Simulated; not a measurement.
Species: S II. Configuration: [Ne] 3s1 3p3 4s1 (not the ground configuration). Calculated with a radial shooting solver on a logarithmic mesh with Libxc functionals: non-relativistic Kohn-Sham, PBE, spin-unpolarised, spherical densities, point nucleus.

Local quantities along the radius. ELF = 1/(1 + alpha^2) is the electron localisation function; alpha = (tau - tau_W)/tau_unif compares the Pauli kinetic energy density with that of the uniform gas.

r (bohr),ELF,alpha
0.005345,1.000,0.01082
0.00696,1.000,0.01160
0.009063,1.000,0.01270
0.0119,1.000,0.01437
0.01549,1.000,0.01680
0.02033,1.000,0.02077
0.02648,0.999,0.02720
0.03448,0.999,0.03869
0.04525,0.996,0.06217
0.05892,0.987,0.1128
0.07673,0.946,0.2383
0.1007,0.743,0.5886
0.1311,0.358,1.340
0.1708,0.229,1.834
0.2241,0.426,1.160
0.2919,0.732,0.6043
0.3831,0.853,0.4147
0.4988,0.842,0.4327
0.6495,0.580,0.8514
0.8526,0.109,2.865
1.11,0.188,2.082
1.446,0.645,0.7423
1.897,0.621,0.7818
2.471,0.221,1.877
3.217,0.071,3.616
4.223,0.368,1.311
5.499,0.931,0.2725
7.217,0.996,0.06483
9.398,1.000,0.02016
12.24,1.000,0.007700

On this mesh the ELF has minima near r = 0.17, 0.97, 3.2 bohr, which separate the shells, and maxima near 0.44 (0.86), 1.7 (0.69).

Self-consistent cycle (total energy in hartree, residual of the potential): 1: -396.339310, 2e+00; 2: -396.514749, 1e+00; 3: -396.602116, 2e-01; 4: -396.602924, 1e-02; 5: -396.602934, 4e-03; 6: -396.602936, 7e-05; 7: -396.602936, 4e-05; 8: -396.602936, 1e-05; 9: -396.602936, 2e-06; 10: -396.602936, 8e-07; 11: -396.602936, 1e-08; 12: -396.602936, 6e-09; 13: -396.602936, 3e-10.

Run time: the calculation behind this needed 0.06 s (wall time) on one thread of Arm Neoverse V2. The host was shared with other jobs.
